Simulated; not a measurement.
H4AlOSi, SMILES `[OH][Al-][SiH3]` (charge -1, multiplicity 3).

Z-matrix (Å, degrees):
```
Si
H 1 1.5057
H 1 1.5162 2 103.14
H 1 1.5170 2 103.10 3 104.15
Al 1 2.4532 2 108.49 4 128.60
O 5 1.7729 1 121.13 2 -179.49
H 6 0.9572 5 113.02 1 95.17
```
Charge -1, spin multiplicity 3.

Question: Give the CASSCF energy (for this triplet the same as the ROHF energy) and the corrected energy for the program with frozen-core SC-NEVPT2@CASSCF(2e,2o)/aug-cc-pVTZ // PBE0-D3(BJ)/def2-TZVPD.

Answer: 
```
Property                    Value
-------------------  ------------
CASSCF energy        -608.1152 Ha
corrected energy     -608.5682 Ha
```
